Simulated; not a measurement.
Basis-set extrapolation for CH₅BOSSi (PBE0-D4/def2-TZVP geometry, frozen core, the Gaussian-basis code of the program). Multiplicity 1, RHF reference.

```tsv
	def2-TZVPP	def2-QZVPP
HF	-826.767346	-826.793786
MP2 correlation	-0.815187	-0.875199
CCSD(T) correlation	-0.900188	not run
```

Energies in hartree. Use E(X) = E(∞) + A·exp(−7.88·√X) for Hartree–Fock and E(X) = E(∞) + B·X^(−2.97) for correlation, with X = 3 and 4, and add CCSD(T) minus MP2 of the smaller set to the MP2 limit.

Question: What is the CCSD(T) energy at the basis-set limit?

Answer: HF limit: -826.793786 + (-0.026440) × 0.13774 = -826.79743. MP2 limit: -0.875199 + (-0.060012) × 0.74074 = -0.91965. Higher-order term: -0.900188 − (-0.815187) = -0.08500. Total: -827.80208 hartree, 3.66 eV below CCSD(T)/def2-TZVPP.

Wall times of runs on this molecule (10 atoms): PBE0-D4/def2-TZVPP single point, 2.7 s; PBE0-D4/def2-TZVP vibrational analysis, 2 min. They ran on 4 threads of Arm Neoverse V2. The hosts were shared, so the times are rough. The program was a development build.
